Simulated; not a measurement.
Two members of one family (Same ligands, another metal), computed with an electronic-structure code in the gas phase; def2 core potentials for Mo, W, no spin–orbit coupling. The two geometries come from different levels. Names give formal oxidation states. The structures are stationary points that may keep the symmetry of their start. Remarks come from the PBE and PBE0 runs and from stability tests at other levels; not every state was tested.

First: W(CH)Cl3 (singlet, charge 0, PBE-D4/def2-SVP geometry).

```csv
atom,x (Å),y (Å),z (Å)
W1,0.118,-0.387,-0.285
C2,-0.299,0.982,0.725
H3,-0.563,1.843,1.359
Cl4,-0.064,0.427,-2.410
Cl5,-1.441,-1.962,0.261
Cl6,2.249,-0.904,0.351
```

```json
{"level": "LDA (SPW92)/def2-TZVP", "HOMO (eV)": "-6.70", "LUMO (eV)": "-4.09", "gap (eV)": "2.60"}
{"level": "PBE-D4/def2-SVP", "HOMO (eV)": "-6.50", "LUMO (eV)": "-3.75", "gap (eV)": "2.76"}
{"level": "PBE-D4/def2-TZVP", "HOMO (eV)": "-6.53", "LUMO (eV)": "-3.85", "gap (eV)": "2.68"}
{"level": "revPBE-D4/def2-TZVP", "HOMO (eV)": "-6.47", "LUMO (eV)": "-3.77", "gap (eV)": "2.71"}
{"level": "PBE0-D4/def2-TZVPD", "HOMO (eV)": "-7.79", "LUMO (eV)": "-3.11", "gap (eV)": "4.68"}
```

Metal–donor distances: 1 × C 1.75 Å, 3 × Cl 2.28 Å. Remarks: restricted SCF unstable in HF.

Second: Mo(CH)Cl3 (singlet, charge 0, PBE0-D4/def2-SVP geometry).

Cartesian coordinates in Å:
```
Mo 0.1472 0.4524 -0.0841
C -0.3693 -1.1382 0.2115
H -0.7024 -2.1637 0.4031
Cl -1.7669 1.6491 -0.0414
Cl 1.1302 0.3225 -2.1123
Cl 1.5612 0.8780 1.6232
```

Problem. Estimate the same table for the second.

Solution. 
```json
{"level": "LDA (SPW92)/def2-TZVP", "HOMO (eV)": "-6.99", "LUMO (eV)": "-4.42", "gap (eV)": "2.57"}
{"level": "PBE-D4/def2-SVP", "HOMO (eV)": "-6.75", "LUMO (eV)": "-4.12", "gap (eV)": "2.64"}
{"level": "PBE-D4/def2-TZVP", "HOMO (eV)": "-6.83", "LUMO (eV)": "-4.20", "gap (eV)": "2.63"}
{"level": "revPBE-D4/def2-TZVP", "HOMO (eV)": "-6.78", "LUMO (eV)": "-4.12", "gap (eV)": "2.65"}
{"level": "PBE0-D4/def2-TZVPD", "HOMO (eV)": "-8.14", "LUMO (eV)": "-3.47", "gap (eV)": "4.67"}
```

Metal–donor distances: 1 × C 1.70 Å, 3 × Cl 2.26 Å. Remarks: restricted SCF unstable in HF.

Timing: 19 timed runs behind this (inputs of 6 atoms) needed 0.95 to 32 s of wall time each (median 3.3 s), on 4 threads of Arm Neoverse V2. Of these: PBE-D4/def2-SVP single point (2 runs), 0.95 to 1.1 s each; revPBE-D4/def2-TZVP single point (2 runs), 1.8 to 2 s each; PBE0-D4/def2-TZVP single point (2 runs), 2.7 to 3.3 s each; PBE-D4/def2-TZVP single point (5 runs), 1.6 to 11 s each; PBE0-D4/def2-SVP relaxation, 10 s; PBE0-D4/def2-TZVPD single point (4 runs), 3.7 to 32 s each. Launch command: `dft run in.yaml --threads 4 --pin off --events-out ev --progress --plain --max-ram 3916MiB`. This isn't a like-for-like benchmark. The hosts were shared, so the times are rough. The program was a development build.
